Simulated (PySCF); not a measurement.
Calculation: PBE-D3(BJ)/def2-TZVP // PBE-D3(BJ)/def2-SVP run with PySCF 2.14.0. Gas-phase values, no solvent. Excitations are Tamm–Dancoff values on a coarser integration grid. The basis has no diffuse functions, so Rydberg states are missing or too high.

Reference species (SMILES): `C1=CC2C(F)(C=CC=2C1(F)F)F` (neutral, multiplicity 1).

- T1 excitation (TDA): 1.40 eV
- HOMO: -5.61 eV

Changed species: `S=c1ccc2c(=S)ccc1=2` (E = C(=S); the reference has E = C(F)(F)).

**Question.** What does the change do to the T1 excitation (TDA) and HOMO?

**Answer.** the T1 excitation (TDA) falls by 1.20 eV, to 0.20 eV; the HOMO rises by 0.10 eV, to -5.51 eV.
